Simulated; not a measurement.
Reactions of Cl$_{3}$H$_{3}$HfOSi, SMILES `[SiH3][O][Hf]([Cl])([Cl])[Cl]`.

Gas-phase electronic energies from the program, PBE0-D4/def2-TZVP geometries. CBS: MP2 limit from def2 TZ/QZ plus the TZ coupled-cluster correction, frozen cores. This one scheme is used for every species. Functionals use def2-TZVPP. B3LYP here is the variant with VWN-RPA as its local correlation; programs differ in this. def2 core potentials past Kr. For Ga, Hf, In, Te outer-core shells are correlated without core-valence functions, which leaves a few kJ/mol of doubt a bond. Scalar relativity is left out up to krypton. Each species was taken in one conformer, which may not be the lowest.

| reaction | B3LYP-D4 (kJ/mol) | CCSD(T)/CBS(def2) (kJ/mol) |
| --- | --- | --- |
| `[SiH3][O][Hf]([Cl])([Cl])[Cl]` + `[NH2][GaH][SiH3]` → `[SiH3][NH][GaH][SiH3]` + `[OH][Hf]([Cl])([Cl])[Cl]` | 58 | 57 |
| `[SiH3][O][Hf]([Cl])([Cl])[Cl]` + `F[SiH2]N[SiH3]` → `F[SiH2]N([SiH3])[SiH3]` + `[OH][Hf]([Cl])([Cl])[Cl]` | 60 | 58 |
| `[SiH3][O][Hf]([Cl])([Cl])[Cl]` + `C=CC[TeH]` → `C=CC[Te][Hf]([Cl])([Cl])[Cl]` + silanol | 59 | 40 |
| `[SiH3][O][Hf]([Cl])([Cl])[Cl]` + ethylmethylamine → `CC[N](C)[Hf]([Cl])([Cl])[Cl]` + silanol | 85 | 80 |
| `[SiH3][O][Hf]([Cl])([Cl])[Cl]` + CH₃OH → `C[O][Hf]([Cl])([Cl])[Cl]` + silanol | 10 | 11 |
| `[SiH3][O][Hf]([Cl])([Cl])[Cl]` + `F[CH2][ZnH]` → `F[CH]([SiH3])[ZnH]` + `[OH][Hf]([Cl])([Cl])[Cl]` | 119 | 118 |
| `[SiH3][O][Hf]([Cl])([Cl])[Cl]` + `[NH2][GaH][OH]` → `[NH2][GaH][O][SiH3]` + `[OH][Hf]([Cl])([Cl])[Cl]` | 5 | 7 |
| `[SiH3][O][Hf]([Cl])([Cl])[Cl]` + `N[SiH](O)F` → `O[SiH](F)N[SiH3]` + `[OH][Hf]([Cl])([Cl])[Cl]` | 60 | 59 |
| `[SiH3][O][Hf]([Cl])([Cl])[Cl]` + `BC` → `BC[SiH3]` + `[OH][Hf]([Cl])([Cl])[Cl]` | 101 | 98 |
| `[SiH3][O][Hf]([Cl])([Cl])[Cl]` + `CC[N](C)[InH2]` → `CC[N](C)[Hf]([Cl])([Cl])[Cl]` + `[SiH3][O][InH2]` | 40 | 41 |

Largest T1 diagnostic: 0.016, for `CC[N](C)[InH2]`.

Wall-clock times of runs on species here (6 to 16 atoms): PBE0-D4/def2-TZVPP single point (23 runs), 1 to 13 s each on 2 to 8 threads, plus one NVIDIA H100 GPU for 3 of the runs; PBE0-D4/def2-TZVP vibrational analysis (20 runs), 22 s to 4.4 min each on 2 to 8 threads, plus one NVIDIA H100 GPU for 4 of the runs. They ran on various AMD EPYC, Arm Neoverse and Intel Xeon processors (where recorded). Some hosts and some GPUs were shared with other jobs. The program was a development build.
